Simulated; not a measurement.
Pt, configuration [Xe] 4f14 5d9 6s1. All-electron calculation, Dirac Kohn-Sham, PBE, spin-unpolarised, spherical densities, finite nucleus; open shells fill j = l - 1/2 first; Fermi nuclear charge, rms radius 5.427 fm. Program: a radial shooting solver on a logarithmic mesh with Libxc functionals.

Radial electron density D(r) = 4 pi r^2 rho(r):

| r (bohr) | D(r) (e/bohr) |
|---|---|
| 0.001382 | 16.08 |
| 0.001609 | 19.94 |
| 0.001873 | 24.57 |
| 0.00218 | 30.07 |
| 0.002538 | 36.52 |
| 0.002955 | 43.93 |
| 0.00344 | 52.30 |
| 0.004005 | 61.49 |
| 0.004662 | 71.28 |
| 0.005471 | 81.80 |
| 0.00637 | 91.44 |
| 0.007415 | 100.0 |
| 0.008633 | 106.9 |
| 0.01005 | 111.2 |
| 0.0117 | 112.6 |
| 0.01362 | 111.1 |
| 0.01586 | 107.3 |
| 0.01846 | 102.9 |
| 0.02166 | 99.74 |
| 0.02522 | 100.6 |
| 0.02936 | 106.7 |
| 0.03418 | 117.7 |
| 0.03979 | 130.7 |
| 0.04632 | 141.2 |
| 0.05392 | 144.5 |
| 0.06277 | 138.7 |
| 0.07308 | 126.6 |
| 0.08576 | 115.5 |
| 0.09984 | 113.9 |
| 0.1162 | 122.3 |
| 0.1353 | 132.6 |
| 0.1575 | 132.7 |
| 0.1834 | 117.0 |
| 0.2135 | 92.84 |
| 0.2485 | 75.48 |
| 0.2893 | 73.97 |
| 0.3395 | 82.89 |
| 0.3953 | 86.32 |
| 0.4601 | 76.53 |
| 0.5357 | 57.74 |
| 0.6236 | 39.65 |
| 0.726 | 28.17 |
| 0.8452 | 22.66 |
| 0.9839 | 19.48 |
| 1.145 | 16.12 |
| 1.344 | 12.07 |
| 1.565 | 8.476 |
| 1.822 | 5.676 |
| 2.121 | 3.698 |
| 2.469 | 2.346 |
| 2.874 | 1.424 |
| 3.346 | 0.8071 |
| 3.895 | 0.4181 |
| 4.535 | 0.1942 |
| 5.322 | 0.07512 |
| 6.195 | 0.02577 |
| 7.212 | 0.007231 |
| 8.396 | 0.001604 |
| 9.775 | 0.0002720 |

D(r) has 4 maxima, at r = 0.0116, 0.0526, 0.147, 0.383 bohr, and minima at 0.0227, 0.0944, 0.271 bohr, inside which lie 2.02, 11.06, 30.01 electrons.

Cost: the run behind this took 0.22 s on one thread (processor not recorded).
